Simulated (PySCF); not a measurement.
# Spinor energies of Fr⁶⁴⁺ (francium, charge +64)

Start: [Ar] 3d5; 3d3/2 filled at m_j = -3/2, -1/2, +1/2, +3/2; 3d5/2 filled at m_j = +5/2. Calculated with PySCF 2.14 in an even-tempered Gaussian basis (15 s from 21 bohr⁻², ratio 2.8; 13 p from 28 bohr⁻², ratio 2.8; 8 d from 28 bohr⁻², ratio 2.8; 3 f from 91 bohr⁻², ratio 3): generalised Hartree-Fock with the X2C-1e Hamiltonian and a Gaussian nucleus; one run each with spin-orbit coupling (SO) switched off, then screened by Boettger's factors.

| spinor shell | electrons | ε, spin-free (eV) | ε, screened SO (eV) | weight of nominal j (screened SO) | rms radius, screened SO (bohr) |
| --- | --- | --- | --- | --- | --- |
| 1s1/2 | 2 | -106385.4 | -106321.8 | 1.000 | 0.0166 |
| 2s1/2 | 2 | -23297.4 | -23273.1 | 1.000 | 0.0668 |
| 2p1/2 | 2 | -20437.6 | -22590.2 | 1.000 | 0.0562 |
| 2p3/2 | 4 | -20437.6 | -19625.4 | 1.000 | 0.0649 |
| 3s1/2 | 2 | -8769.5 | -8761.8 | 1.000 | 0.166 |
| 3p1/2 | 2 | -7931.0 | -8490.0 | 1.000 | 0.157 |
| 3p3/2 | 4 | -7931.0 | -7713.8 | 1.000 | 0.173 |
| 3d3/2 | 4 | -7272.1 | -7342.4 | 0.998 | 0.148 |
| 3d5/2 | 1 | -7272.1 | -7179.2 | 1.000 | 0.152 |

```json
{"quantity": "E (hartree)", "spin-free": "-20074.45939", "screened SO": "-20138.69577"}
{"quantity": "M_J", "spin-free": "5/2", "screened SO": "5/2"}
{"quantity": "⟨J²⟩", "spin-free": "8.750", "screened SO": "8.752"}
{"quantity": "⟨L²⟩", "spin-free": "0.000", "screened SO": "7.068"}
{"quantity": "⟨S²⟩", "spin-free": "8.750", "screened SO": "2.654"}
```

Each row is a mean over spinors that exchange with the open shell spreads, by up to 35.153 eV (3p3/2).

Breit and QED terms are absent; they matter most for the inner s and p1/2 levels.

Densities and radii are taken from the X2C orbitals without a picture-change correction, which distorts them close to the nucleus.

Without spin-orbit coupling the j labels of p, d and f shells carry no meaning; the spin-free column gives the mean over the occupied spinors of each nl shell.

Run times: of two timed runs behind this, the shorter needed 4.9 s of wall time and the longer 13 s, on one thread of AMD EPYC 7B13. The hosts were shared with other jobs. Work shared with other runs, such as the integrals, isn't counted.
